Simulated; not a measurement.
Exchange energies: the exact (Fock) value of the Kohn-Sham orbitals and density-functional approximations, as 100 (|E| - |E exact|)/|E exact|, negative where the magnitude is too small. Species: Rb [Kr] 5s1; Kr [Kr]; Ba2+ [Xe]. Method: non-relativistic Kohn-Sham, exchange-only B88, spin-polarised, spherical densities, point nucleus; computed with a radial shooting solver on a logarithmic mesh with Libxc functionals. Every spin shell is full or empty, so the densities are truly spherical. Functionals are evaluated on that one density, not self-consistently.

[
 {"functional": "exact (hartree)", "Rb": "-97.7791", "Kr": "-93.7211", "Ba2+": "-188.823"},
 {"functional": "LDA", "Rb": "-5.47", "Kr": "-5.51", "Ba2+": "-4.66"},
 {"functional": "PBEsol", "Rb": "-2.50", "Kr": "-2.50", "Ba2+": "-2.19"},
 {"functional": "RPBE", "Rb": "-0.16", "Kr": "-0.14", "Ba2+": "-0.26"},
 {"functional": "PW86", "Rb": "+0.02", "Kr": "+0.05", "Ba2+": "-0.25"},
 {"functional": "WC", "Rb": "-0.95", "Kr": "-0.95", "Ba2+": "-0.83"},
 {"functional": "B86b", "Rb": "+0.06", "Kr": "+0.08", "Ba2+": "-0.03"},
 {"functional": "Tao-Mo", "Rb": "-0.68", "Kr": "-0.65", "Ba2+": "-0.83"},
 {"functional": "MVS", "Rb": "+0.04", "Kr": "+0.06", "Ba2+": "+0.05"}
]

Cost: 3 timed runs behind this took 0.16 to 0.2 s of wall time each, on one thread (processor not recorded).
